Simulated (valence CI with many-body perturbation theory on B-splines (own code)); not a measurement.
## Level structure of Fm LX

Computed by relativistic CI+MBPT: five valence electrons over a frozen Dirac-Fock core [Kr], radial functions for each j: 7 s, 7 p, 8 d, 6 f, 4 g, 1 h, with the one-electron correlation potential Σ1, the two-electron term Σ2, the three-electron term Σ3, Breit, model QED; selected CI, second order for the rest (own B-spline code, finite nucleus).

No measured spectrum was set against this ion. As an estimate, large intervals hold to a few tenths of a per cent, small ones and those within an open d or f shell to about a per cent. The list stops below the first excitations out of the core. Only levels of the ground parity were solved; by the run's estimate the other parity begins above the list, which can be wrong where configurations are misplaced.

Levels 1 to 27 of 27, with energies above the lowest level, (4d3/2^4 4d5/2) J=5/2. "Leading %" is the weight of the configuration and term that name the level; weights of strongly mixed levels are sums over their largest components and can fall short. In the jj column 3d3/2^4 stands for four electrons in 3d with j = 3/2.

```tsv
No.	Configuration	Term	J	E (cm⁻¹)	Leading %	g	Second component	Leading jj
1	4d5	2D	5/2	0	28	1.226	22 % 4d5 4P	4d3/2^4 4d5/2 (99 %)
2	4d5	6S	5/2	646090	29	1.318	24 % 4d5 4P	4d3/2^3 4d5/2^2 (99 %)
3	4d5	4G	7/2	700010	29	1.170	26 % 4d5 2F	4d3/2^3 4d5/2^2 (100 %)
4	4d5	4D	3/2	709030	37	1.112	25 % 4d5 4P	4d3/2^3 4d5/2^2 (99 %)
5	4d5	2H	11/2	710910	47	1.090	28 % 4d5 4G	4d3/2^3 4d5/2^2 (100 %)
6	4d5	2G	9/2	735760	37	1.127	23 % 4d5 4F	4d3/2^3 4d5/2^2 (99 %)
7	4d5	2D	5/2	754730	41	1.119	22 % 4d5 2F	4d3/2^3 4d5/2^2 (99 %)
8	4d5	2F	7/2	773260	40	1.055	38 % 4d5 2G	4d3/2^3 4d5/2^2 (99 %)
9	4d5	2S	1/2	777800	37	1.700	32 % 4d5 4P	4d3/2^3 4d5/2^2 (98 %)
10	4d5	2D	3/2	864850	67	0.810	16 % 4d5 4F	4d3/2^3 4d5/2^2 (98 %)
11	4d5	6S	5/2	1339000	40	1.344	25 % 4d5 4G	4d3/2^2 4d5/2^3 (98 %)
12	4d5	4D	7/2	1384100	52	1.209	43 % 4d5 4G	4d3/2^2 4d5/2^3 (100 %)
13	4d5	4G	11/2	1390000	51	1.094	48 % 4d5 2I	4d3/2^2 4d5/2^3 (100 %)
14	4d5	4G	9/2	1397400	66	1.142	34 % 4d5 2G	4d3/2^2 4d5/2^3 (99 %)
15	4d5	4D	1/2	1418100	79	0.406	19 % 4d5 2S	4d3/2^2 4d5/2^3 (99 %)
16	4d5	2I	13/2	1418300	100	1.067		4d3/2^2 4d5/2^3 (100 %)
17	4d5	4P	3/2	1427500	54	1.156	36 % 4d5 4F	4d3/2^2 4d5/2^3 (99 %)
18	4d5	2F	5/2	1430900	42	1.019	34 % 4d5 4D	4d3/2^2 4d5/2^3 (99 %)
19	4d5	2H	9/2	1459900	52	1.102	47 % 4d5 4F	4d3/2^2 4d5/2^3 (100 %)
20	4d5	2G	7/2	1470000	61	0.982	36 % 4d5 2F	4d3/2^2 4d5/2^3 (100 %)
21	4d5	2D	3/2	1477000	81	0.866	18 % 4d5 4D	4d3/2^2 4d5/2^3 (98 %)
22	4d5	4F	5/2	1477300	66	1.052	26 % 4d5 2D	4d3/2^2 4d5/2^3 (99 %)
23	4d5	4P	1/2	1508100	51	1.734	45 % 4d5 2P	4d3/2^2 4d5/2^3 (97 %)
24	4d5	2G	7/2	1512100	49	1.027	31 % 4d5 2F	4d3/2^2 4d5/2^3 (99 %)
25	4d5	2G	9/2	1553100	81	1.102	9 % 4d5 2H	4d3/2^2 4d5/2^3 (99 %)
26	4d5	2P	3/2	1619100	74	1.178	23 % 4d5 2D	4d3/2^2 4d5/2^3 (99 %)
27	4d5	2D	5/2	1643700	83	1.175	9 % 4d5 2F	4d3/2^2 4d5/2^3 (98 %)
```

The ionisation energy to 4d4 3P_0 of the next ion comes out as 3811.5 eV (NIST: 3810 ± 7 eV (theoretical)). All 27 levels together are meant to be complete up to 1704900 cm⁻¹.

Timing: the run behind this took 3.4 min of wall time on one thread of Arm Neoverse V1. The host was shared with other jobs.
